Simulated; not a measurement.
All-electron atom: I+ in [Kr] 4d9.5 5s2 5p4 6p0.5 (fractional occupations, a model configuration).

Calculated with a radial shooting solver on a logarithmic mesh with Libxc functionals: scalar-relativistic Kohn-Sham, PBE, spin-polarised, spherical densities, point nucleus; open shells are filled with parallel spins first (spin-orbit coupling, left out, can overturn this in heavy ions).

Energy parts (hartree):
| part | energy |
|---|---|
| total | -7114.94053 |
| kinetic | 7468.58721 |
| electron-nucleus | -17185.89256 |
| Hartree | 2782.75485 |
| exchange-correlation | -180.39003 |

Orbitals (lengths in bohr, moments of r in powers of bohr; <r^-3> diverges for s and p1/2):
| orbital | occ. | eigenvalue (hartree) | <r^-3> |
|---|---|---|---|
| 1s up | 1 | -1212.817 | - |
| 1s down | 1 | -1212.814 | - |
| 2s up | 1 | -187.9329 | - |
| 2s down | 1 | -187.9252 | - |
| 2p up | 3 | -168.7378 | 5772 |
| 2p down | 3 | -168.7305 | 5772 |
| 3s up | 1 | -38.43592 | - |
| 3s down | 1 | -38.43040 | - |
| 3p up | 3 | -32.21700 | 1103 |
| 3p down | 3 | -32.21068 | 1103 |
| 3d up | 5 | -22.90826 | 152.0 |
| 3d down | 5 | -22.90005 | 152.0 |
| 4s up | 1 | -7.24979 | - |
| 4s down | 1 | -7.22434 | - |
| 4p up | 3 | -5.29439 | 217.1 |
| 4p down | 3 | -5.26888 | 217.1 |
| 4d up | 5 | -2.43840 | 22.78 |
| 4d down | 4.5 | -2.41076 | 22.85 |
| 5s up | 1 | -1.12018 | - |
| 5s down | 1 | -1.05974 | - |
| 5p up | 3 | -0.69636 | 25.24 |
| 5p down | 1 | -0.63537 | 25.07 |
| 5d up | 0 | -0.21945 | 1.178 |
| 5d down | 0 | -0.17760 | 1.001 |
| 6s up | 0 | -0.24617 | - |
| 6p up | 0.5 | -0.16936 | 3.018 |

The highest occupied level is 6p up at -4.609 eV. The configuration is held as typed, so some empty levels lie below it. Summed over all electrons, <r^2> = 68.04 bohr^2, which gives a Langevin (diamagnetic) susceptibility term of -53.9 x 10^-6 cm^3/mol.

Cost: the calculation behind this took 0.37 s (wall time) on one thread (processor not recorded).
